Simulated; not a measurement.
Program: an electronic-structure code. Geometries: PBE0-D4/def2-TZVP. ΔE: electronic, gas phase. CCSD(T)/CBS adds triple-zeta CCSD(T) − MP2 to the extrapolated MP2 energy (def2 sets, frozen cores). DFT in def2-TZVPP. B3LYP here is the variant with VWN-RPA as its local correlation; programs differ in this. One conformer a species, not always the lowest.

Consider the substitution at a C–B bond: `CBS[SiH2]C` + `BSC(O)O` → `BSC(O)OC` + `BS[SiH2]C`.

`CBS[SiH2]C`:

```xyz
14

C     0.375   -2.815    0.166
B    -0.083   -1.333    0.031
S     0.373   -0.358   -1.399
Si   -0.561    1.514   -0.879
C     0.292    2.318    0.569
H     0.990   -3.183   -0.657
H    -0.506   -3.461    0.259
H     0.928   -2.946    1.104
H    -0.756   -0.823    0.885
H    -1.996    1.270   -0.584
H    -0.454    2.363   -2.095
H     0.233    1.678    1.452
H    -0.181    3.275    0.805
H     1.345    2.499    0.344
```

`BSC(O)O`:

```xyz
10

B    -1.665   -0.763   -0.842
S    -0.263   -1.182    0.124
C     0.567    0.472    0.410
O     1.843    0.448   -0.137
O     0.672    0.770    1.737
H    -1.872    0.373   -1.147
H    -2.379   -1.657   -1.177
H    -0.090    1.216   -0.049
H     1.798    0.082   -1.026
H     1.388    0.242    2.108
```

`BSC(O)OC`:

Z-matrix (Å, degrees):
```
C
S 1 1.876
O 1 1.378 2 110.2
O 1 1.367 2 110.9 3 -120.8
H 1 1.096 2 105.7 3 122.0
B 2 1.751 1 103.5 3 -124.9
C 3 1.410 1 114.7 2 71.5
H 4 0.964 1 108.4 2 73.0
H 6 1.192 2 117.1 1 -178.6
H 6 1.195 2 120.5 1 1.8
H 7 1.088 3 106.7 1 174.9
H 7 1.096 3 110.9 1 55.9
H 7 1.095 3 111.4 1 -65.7
```

`BS[SiH2]C`:

```xyz
11

B    -0.679    1.609   -1.939
S    -1.275    0.854   -0.449
Si    0.469   -0.291    0.119
C     0.081   -1.186    1.706
H     0.427    1.401   -2.341
H    -1.429    2.331   -2.519
H     0.784   -1.245   -0.975
H     1.611    0.643    0.291
H     0.942   -1.778    2.028
H    -0.163   -0.478    2.502
H    -0.768   -1.860    1.575
```

(1) Is it downhill or uphill in electronic energy at CCSD(T)/CBS, and by how much? (An estimate is asked.)

(2) What do these levels give: B3LYP-D4, ωB97M-V, PBE, r2SCAN, HF/def2-TZVPP, CCSD/CBS(def2)? (Estimate.)

Largest T1 diagnostic among the species: 0.014.

## Answers

(1) The calculation gave: Uphill: ΔE = +91.1 kJ/mol.

(2) Computed: B3LYP-D4 86.4, ωB97M-V 91.1, PBE 93.4, r2SCAN 93.5, HF/def2-TZVPP 81.1, CCSD/CBS(def2) 91.3 kJ/mol.

In def2-TZVPP, CCSD(T) changes the Hartree–Fock value by +6.9 kJ/mol (the triples alone add −0.2 kJ/mol) and MP2 changes it by +11.9 kJ/mol.

Wall times of runs on species here (10 to 14 atoms): PBE0-D4/def2-TZVPP single point (4 runs), 2.6 to 4 s each on 2 to 4 threads, plus one NVIDIA H100 GPU for one of the runs; B97M-V/def2-TZVPP single point (2 runs), 7.5 to 15 s each on 2 to 4 threads; PBE0-D4/def2-TZVP relaxation (4 runs), 25 to 33 s each on 2 to 4 threads, plus one NVIDIA H100 GPU for one of the runs; PBE0-D4/def2-TZVP vibrational analysis (2 runs), 2.4 to 4.5 min each on 2 to 4 threads. They ran on various AMD EPYC, Arm Neoverse and Intel Xeon processors (where recorded). Some hosts and some GPUs were shared, so the times are rough. The program was a development build.
